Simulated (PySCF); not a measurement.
Compound: C₄H₁₁GaS₂.
Structure used (PBE0-D3(BJ)/def2-SVP), in Å, numbered top down from 1:
```xyz
18
C4H11GaS2 angstrom
C     -2.579    0.010    0.181
C     -1.167   -0.414   -0.192
C     -0.253   -0.336    1.032
S      1.520   -0.621    0.684
C      2.160    1.067    0.793
Ga     1.289   -0.712   -1.833
S     -0.531    0.620   -1.566
H     -2.967   -0.598    1.014
H     -2.601    1.069    0.483
H     -3.253   -0.110   -0.678
H     -1.189   -1.460   -0.542
H     -0.322    0.657    1.502
H     -0.544   -1.088    1.783
H      3.207    1.036    0.461
H      2.113    1.412    1.835
H      1.573    1.717    0.129
H      2.600   -0.014   -2.339
H      0.938   -2.232   -2.030
```

Method: PySCF 2.14.0, PBE0-D3(BJ)/def2-SVP geometry optimisation, gas phase.

(1) Which atoms are bound to Ga6, and at what distances?

(2) List the angles at Ga6.

(3) Describe the arrangement about Ga6 in numbers.

(4) What are the other bond lengths?

(5) Give some angles away from the centre.

(6) What are the rotational constants (commonest isotopes, rigid rotor)?

Results:

(1) 4 atoms: H17 1.569 Å, H18 1.573 Å, S7 2.271 Å, S4 2.528 Å. The nearest atom not counted as bound is H11, at 2.89 Å.

(2) 
| angle | degrees | distance of the outer atoms (Å) |
| --- | --- | --- |
| H17–Ga6–H18 | 125.1 | 2.79 |
| S7–Ga6–H17 | 116.6 | 3.29 |
| S7–Ga6–H18 | 113.7 | 3.24 |
| S4–Ga6–H17 | 103.2 | 3.27 |
| S4–Ga6–H18 | 100.4 | 3.21 |
| S4–Ga6–S7 | 86.3 | 3.29 |

(3) Angles from 86.3° to 125.1°; τ4 = (360° − α − β)/141° = 0.84 with α and β the two widest (0 for a square, 1 for a tetrahedron). The Ga–S distances aren't all alike: 2.271 to 2.528 Å.

(4) C1–C2 1.520 Å; C2–C3 1.529 Å; C3–S4 1.829 Å; S4–C5 1.808 Å; C2–S7 1.833 Å; C1–H8, C1–H9, C1–H10 1.101 Å; C2–H11 1.104 Å; C3–H12 1.100 Å; C3–H13 1.102 Å; C5–H14, C5–H15, C5–H16 1.099 Å.

(5) C1–C2–C3 110.2°, C1–C2–S7 110.4°, C3–C2–S7 111.4°, C2–C3–S4 114.8°, C3–S4–C5 100.8°, C3–S4–Ga6 96.1°, C5–S4–Ga6 97.2°, C2–S7–Ga6 92.0°.

(6) A = 1470, B = 1140, C = 790.5 MHz: an asymmetric top.

Point group: C1 (no symmetry element, even within 0.4 Å). Charge 0, singlet. Whether it is a minimum is left open (no frequencies).

One conformer stands for the species.

The PBE0-D3(BJ)/def2-SVP geometry optimisation behind this (18 atoms in its input) needed 2.7 min (wall time) on one thread of Arm Neoverse V1, with a peak memory of 0.86 GiB. The host was shared with other jobs.
